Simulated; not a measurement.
Problem. These are the eigenvalues of the occupied orbitals of an atom or ion with whole-number occupations (eV). Calculated with a radial shooting solver on a logarithmic mesh with Libxc functionals: Dirac Kohn-Sham, PBE, spin-unpolarised, spherical densities, point nucleus.

1s1/2: -95766.76
2s1/2: -17351.17
2p1/2: -16682.74
2p3/2: -14081.97
3s1/2: -4238.985
3p1/2: -3937.057
3p3/2: -3350.737
3d3/2: -2860.853
3d5/2: -2737.613
4s1/2: -1004.656
4p1/2: -872.3088
4p3/2: -725.8918
4d3/2: -511.8676
4d5/2: -484.5757
4f5/2: -205.7110
4f7/2: -199.2177
5s1/2: -194.1848
5p1/2: -146.9627
5p3/2: -117.1524
5d3/2: -50.1523
5d5/2: -46.2364
6s1/2: -27.3634
6p1/2: -16.6147
6p3/2: -13.3003

Which element is it, and in what charge state? The configuration may be excited. Open shells, if any, fill j = l - 1/2 first.

Solution. Z = 85, astatine, charge +1: At+ in [Hg] 6p4. The list shows which subshells hold electrons but not how many an open one holds; the 1s level, -3519.4 hartree, gives Z - s = 83.9 by -(Z - s)^2/2, which with screening and relativity narrows Z to a few neighbours, and the depths of the outer levels then fix element, charge and occupations together.

Time and hardware: the calculation behind this needed 0.28 s (wall time) on one thread (processor not recorded).
